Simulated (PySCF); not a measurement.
Ranking problems on computed properties.

All species are isolated and taken at one optimised geometry, non-relativistic unless stated. Electronic properties by PySCF.

Dipoles, sizes and rotational constants follow the conformer. The torsions of the flexible species, by atom-mapped SMILES:
- `[CH3:1][CH2:2][S:3][C@H:4]([CH3:5])[CH2:6][CH3:7]`: C1–C2–S3–C4 -77°, C2–S3–C4–C5 -82°, S3–C4–C6–C7 -68°
- `[BH3-:1][P@+:2]1([CH3:3])[C:4]([SiH3:5])=[C:6]1[O:7][CH3:8]`: C4–C6–O7–C8 -174°
- `[CH:1]#[C:2][C@@H:3]([CH3:4])[C@@H:5]([F:6])/[CH:7]=[CH:8]/[C:9]#[N:10]`: C2–C3–C5–F6 173°, C3–C5–C7–C8 -123°
- `[F:1][CH2:2][C@:3]12[CH:4]=[CH:5][C@H:6]([CH:7]=[CH:8]1)[CH:9]=[CH:10]2`: F1–C2–C3–C4 61°
- `[CH3:1][CH2:2][S:3][C:4]([CH3:5])([CH3:6])[CH3:7]`: C1–C2–S3–C4 179°, C2–S3–C4–C5 180°

(1) Rank by static isotropic polarisability, highest first (CAM-B3LYP/def2-SVPD at PBE0-D3(BJ)/def2-SVP geometries).
A. `[BH3-][P@+]1(C)C([SiH3])=C1OC`
B. `BO`
C. `CCS[C@H](C)CC`
D. `FCC12C=CC(C=C1)C=C2`
E. `C#C[C@@H](C)[C@@H](F)/C=C/C#N`
F. `CC(N[SiH](NC(C)C)NC(C)C)C`

(2) By how much do the two ends of that ranking differ?

(3) Rank by lowest triplet excitation (Tamm–Dancoff), highest first (TDA CAM-B3LYP/def2-SVPD at PBE0-D3(BJ)/def2-SVP geometries).
A. `[BH3-][P@+]1(C)C([SiH3])=C1OC`
B. `CCS[C@H](C)CC`
C. `C#C[C@@H](C)[C@@H](F)/C=C/C#N`
D. `[H][Si](NC(C)C)(NC(C)C)NC(C)C`
E. `FCC12C=CC(C=C1)C=C2`

(4) Give the two extremes of that set in kJ/mol.

(5) Rank by smallest rotational constant, lowest first (PBE0-D3(BJ)/def2-SVP).
A. `[BH3-][P@+]1(C)C([SiH3])=C1OC`
B. `[CH3][GeH2][Br]`
C. `N#[C][GeH3]`
D. `[H]B([H])O`

(6) By how much do the two ends of that ranking differ?

(7) Rank by electronic spatial extent ⟨r²⟩ about the centre of nuclear charge, highest first (CAM-B3LYP/def2-SVPD at PBE0-D3(BJ)/def2-SVP geometries).
A. `CCS[C@H](C)CC`
B. `CCSC(C)(C)C`
C. `[H]B([H])O`
D. `C#C[C@@H](C)[C@@H](F)/C=C/C#N`
E. `[BH3-][P@+]1(C)C([SiH3])=C1OC`

(8) By how much do the two ends of that ranking differ?

(9) Rank by lowest singlet excitation, highest first (TDDFT CAM-B3LYP/def2-SVPD at PBE0-D3(BJ)/def2-SVP geometries).
A. `CC(N[SiH](NC(C)C)NC(C)C)C`
B. `FCC12C=CC(C=C1)C=C2`
C. `C#C[C@@H](C)[C@@H](F)/C=C/C#N`
D. `BO`
E. `[BH3-][P@+]1(C)C([SiH3])=C1OC`
F. `CCS[C@H](C)CC`

(10) By how much do the two ends of that ranking differ?

(11) Rank by HOMO–LUMO gap, lowest first (CAM-B3LYP/def2-SVPD at PBE0-D3(BJ)/def2-SVP geometries).
A. `CCS[C@H](C)CC`
B. `C(C12C=CC(C=C1)C=C2)F`
C. `[BH3-][P@+]1(C)C([SiH3])=C1OC`
D. `BO`

(12) By how much do the two ends of that ranking differ?

Results:

(1) F (157.5 au), A (124.6 au), E (99.6 au), C (96.3 au), D (92.2 au), B (21.4 au).

(2) By 136.1 au, between `[H][Si](NC(C)C)(NC(C)C)NC(C)C` and `[H]B([H])O`.

(3) D (5.84 eV), B (5.04 eV), A (4.10 eV), C (3.69 eV), E (3.56 eV).

(4) `FCC12C=CC(C=C1)C=C2`: 344 kJ/mol; `[H][Si](NC(C)C)(NC(C)C)NC(C)C`: 564 kJ/mol.

(5) A (0.764 GHz), B (1.644 GHz), C (3.595 GHz), D (26.017 GHz).

(6) By 25.253 GHz, between `[H]B([H])O` and `[BH3-][P@+]1(C)C([SiH3])=C1OC`.

(7) D (1783 bohr²), E (1707 bohr²), A (1205 bohr²), B (1184 bohr²), C (77 bohr²).

(8) By 1706 bohr², between `C#C[C@@H](C)[C@@H](F)/C=C/C#N` and `[H]B([H])O`.

(9) D (6.45 eV), C (6.16 eV), A (6.02 eV), E (5.66 eV), F (5.46 eV), B (5.08 eV).

(10) By 1.37 eV, between `[H]B([H])O` and `FCC12C=CC(C=C1)C=C2`.

(11) B (8.29 eV), C (8.75 eV), A (8.85 eV), D (11.00 eV).

(12) By 2.71 eV, between `[H]B([H])O` and `FCC12C=CC(C=C1)C=C2`.

Wall-clock times: PBE0-D3(BJ)/def2-SVP geometry optimisation (4 runs, 5 to 20 atoms), 2.7 s to 3.9 min each on one thread; TDDFT CAM-B3LYP/def2-SVPD (7 runs, 5 to 38 atoms), 2.6 s to 9 min each on 1 to 2 threads. They ran on various Arm Neoverse and Intel Xeon processors (where recorded). The times give a sense of scale, and aren't a controlled comparison. Some hosts were shared with other jobs.
